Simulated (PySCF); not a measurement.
Cu(CO)(OH), CHCuO2 (singlet state).
Structure used (PBE0-D3(BJ)/def2-SVP), in Å, numbered top down from 1:
```xyz
5
CHCuO2 angstrom
Cu    -0.0603    0.1539   -0.1547
C     -0.0781    0.1980    1.6319
O     -0.0759    0.1887    2.7646
O     -0.0550    0.1331   -1.9161
H      0.2693   -0.6737   -2.3258
```

Method: PySCF 2.14.0, density-fitted response routines, TDDFT wB97X-D/def2-SVPD, vertical, gas phase, core orbitals frozen in the response.

Transition dipole moments from the ground state, in atomic units and in the frame of the coordinates above (overall signs are arbitrary), for the states with f of 0.002 or more among the lowest 10:

| state | E (hartree) | μx | μy | μz |
| --- | --- | --- | --- | --- |
| S2 | 0.1495 | 0.163 | -0.410 | -0.039 |
| S3 | 0.1504 | 0.406 | 0.160 | 0.000 |
| S4 | 0.1625 | -0.069 | 0.173 | -0.631 |
| S5 | 0.1808 | 0.143 | 0.058 | 0.000 |
| S8 | 0.1955 | 0.060 | -0.162 | -0.049 |
| S9 | 0.1956 | -0.135 | -0.049 | -0.002 |
| S10 | 0.2064 | -0.079 | 0.194 | 1.100 |

Task: Work out the oscillator strengths.

Result: f = (2/3) ΔE |μ|² with ΔE in hartree (27.2114 eV).

```json
{"state": "S2", "|μ|² (au)": "0.196", "|μ| (D)": "1.13", "f": "0.020"}
{"state": "S3", "|μ|² (au)": "0.190", "|μ| (D)": "1.11", "f": "0.019"}
{"state": "S4", "|μ|² (au)": "0.432", "|μ| (D)": "1.67", "f": "0.047"}
{"state": "S5", "|μ|² (au)": "0.024", "|μ| (D)": "0.39", "f": "0.003"}
{"state": "S8", "|μ|² (au)": "0.032", "|μ| (D)": "0.46", "f": "0.004"}
{"state": "S9", "|μ|² (au)": "0.021", "|μ| (D)": "0.37", "f": "0.003"}
{"state": "S10", "|μ|² (au)": "1.255", "|μ| (D)": "2.85", "f": "0.173"}
```

Task: Label these states by symmetry in Cs.

Result: The ground state is totally symmetric, so the direction of μ fixes the label. Polarised normal to the mirror plane, so A″: S3, S5 and S9. Polarised in the mirror plane, so A′: S2, S4, S8 and S10.

Task: What angle do the transition dipoles of S3 and S4 make?

Result: |cos θ| = |μa·μb| / (|μa| |μb|) = 0.00, so θ ≈ 90° (taken between 0 and 90°, since the signs are arbitrary).

Task: How is the summed strength of these states shared among x, y and z?

Result: (2/3) Σ ΔE μα² gives 0.026 for x, 0.032 for y and 0.210 for z, 0.268 in all.

Task: What peak molar absorption coefficient would the strongest computed level give as a lone Gaussian band 0.5 eV wide at half height?

Result: ε(max) = 2.175×10⁸ f / FWHM, with the width in cm⁻¹. S10: 2.175×10⁸ × 0.1727 / 4033 ≈ 9300 L mol⁻¹ cm⁻¹.

All these states lie below the vertical ionisation energy of 9.45 eV (ΔSCF).

Hardware: one thread, x86-64 server, shared host. Cost: 49 s.
